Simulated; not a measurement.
## Redistribution: C3H7Cl + C2H2FI → C3H7I + C2H2ClF

Species: C3H7Cl (2-chloropropane) `CC(C)Cl`, singlet; C2H2FI `F/C=C/I`, singlet; C3H7I (2-iodopropane) `CC(C)I`, singlet; C2H2ClF `F/C=C/Cl`, singlet. The partners trade Cl for I; both sit on C, so the bond types are kept.

Shapes, held fixed at every level: PBE0-D4/def2-TZVP. Programs: an electronic-structure code. The zero-point and thermal change to 298 K, harmonic and unscaled (PBE0-D4/def2-TZVP), is 0.0 kJ/mol.

```csv
level,kind,ΔH(298 K) (kJ/mol),less CCSD(T)/def2-TZVPP
HF/def2-SVP,Hartree–Fock,+7.0,+1.4
SPW92/def2-TZVPP,LDA,+2.2,-3.4
r2SCAN0-D4/def2-TZVPP,global hybrid,+4.9,-0.7
wB97X-V/def2-TZVPP,range-separated hybrid,+7.5,+1.9
MP2/def2-SVP,perturbation theory,+1.6,-4.0
CCSD(T)/def2-SVP,coupled cluster or CI,+2.5,-3.1
CCSD(T)/def2-TZVPP,coupled cluster or CI,+5.6,0.0
```

The highest level, CCSD(T)/def2-TZVPP, gives ΔH(298 K) = +5.6 kJ/mol; the levels span +1.6 to +7.5. The column of differences is taken from that level and isn't an error. No measured value is set beside it here. For atoms past krypton def2 sets carry core potentials with scalar relativity. Outer-core shells of I are correlated in most correlated rows, in sets that cover them unevenly.

Run times: 24 timed runs behind this (inputs of 6 to 11 atoms) took 0.9 s to 6.8 min of wall time each (median 6 s), on 2 to 4 threads of Arm Neoverse V1 or Arm Neoverse V2 (where recorded). Some hosts were shared, and the program was a development build.
